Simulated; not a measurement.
O3+, 5 electrons, occupied as [He] 2s1 2p2 (not the ground configuration).

Calculated with a radial shooting solver on a logarithmic mesh with Libxc functionals: non-relativistic Kohn-Sham, SCAN, spin-polarised, spherical densities, point nucleus; open shells are filled with parallel spins first; meta-GGA in the generalised Kohn-Sham scheme.

Energy parts (eV):
total: -1929.881
kinetic: 1927.566
electron-nucleus: -4266.361
Hartree: 599.121
exchange-correlation: -190.206

Orbitals (lengths in bohr, moments of r in powers of bohr; <r^-3> diverges for s and p1/2; r(90%) holds 90 % of the orbital's charge):
| orbital | occ. | eigenvalue (eV) | r(90%) | <r^-3> | <r^2> | <r^4> |
|---|---|---|---|---|---|---|
| 1s up | 1 | -590.9279 | 0.357 | - | 0.05374 | 0.007596 |
| 1s down | 1 | -587.1503 | 0.355 | - | 0.05304 | 0.007284 |
| 2s up | 1 | -83.7850 | 1.50 | - | 1.099 | 2.090 |
| 2p up | 2 | -67.9652 | 1.49 | 8.394 | 1.017 | 2.053 |

The highest occupied level is 2p up at -67.965 eV. The spin density at the nucleus is 10.74 e/bohr^3 (1s -0.58, 2s 11.32), a Fermi contact field of 563 T.

Time and hardware: the calculation behind this took 0.08 s of wall time on one thread (processor not recorded).
